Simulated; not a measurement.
One change: `BCS[SiH](F)Cl` becomes `CS[SiH](F)Cl`.

PBE0-D4/def2-TZVP geometries, multiplicity 1. Each molecule was computed in one conformer, which needn't be the lowest.

| property | `BCS[SiH](F)Cl` |
| --- | --- |
| size of the dipole moment (ωB97M-V/def2-TZVPP) / D | 0.82 |
| HOMO energy (ωB97M-V/def2-TZVPP) / eV | -10.49 |
| zero-point energy (PBE0-D4/def2-TZVP) / kJ/mol | 170.9 |
| HOMO–LUMO gap (B3LYP/def2-TZVPP) / eV | 7.05 |
| size of the dipole moment (B3LYP/def2-TZVPP) / D | 0.82 |
| ideal-gas entropy at 298 K and 1 bar (rigid rotor, harmonic PBE0-D4/def2-TZVP) / J/(mol·K) | 373 |

(1) Give the same properties after the change, and the shifts. (Estimate.)

## Answers

(1) Computed: 
```csv
property,`CS[SiH](F)Cl`,shift
size of the dipole moment (ωB97M-V/def2-TZVPP) / D,1.32,0.50
HOMO energy (ωB97M-V/def2-TZVPP) / eV,-9.75,0.74
zero-point energy (PBE0-D4/def2-TZVP) / kJ/mol,139.7,-31.2
HOMO–LUMO gap (B3LYP/def2-TZVPP) / eV,6.81,-0.24
size of the dipole moment (B3LYP/def2-TZVPP) / D,1.35,0.53
"ideal-gas entropy at 298 K and 1 bar (rigid rotor, harmonic PBE0-D4/def2-TZVP) / J/(mol·K)",363,-10
```

With PBE0 the HOMO rises by 0.79 eV and the LUMO rises by 0.59 eV, so the gap narrows by about 0.20 eV. PBE moves the HOMO by 0.85 eV and ωB97M-V by 0.74 eV. The zero-point energy changes by -31.2 kJ/mol with -6 modes. Dipoles are sizes alone; their direction can turn. Modes under 60 cm⁻¹, often nearly free rotors, make the harmonic entropy too high.

B3LYP here is the variant with VWN-RPA as its local correlation; programs differ in this.

Positive LUMOs are unbound, so they and the gaps depend on the basis.

Wall-clock times of runs on species here (9 to 11 atoms): PBE0-D4/def2-TZVPP single point (2 runs), 3.9 to 6 s each; B97M-V/def2-TZVPP single point (2 runs), 10 to 16 s each; wB97M-V/def2-TZVPP single point (2 runs), 15 to 18 s each; PBE0-D4/def2-TZVP relaxation (2 runs), 29 to 48 s each; PBE0-D4/def2-TZVP vibrational analysis (2 runs), 2.3 to 4.2 min each. They ran on 4 threads of Arm Neoverse V1. The hosts were shared with other jobs. The program was a development build.
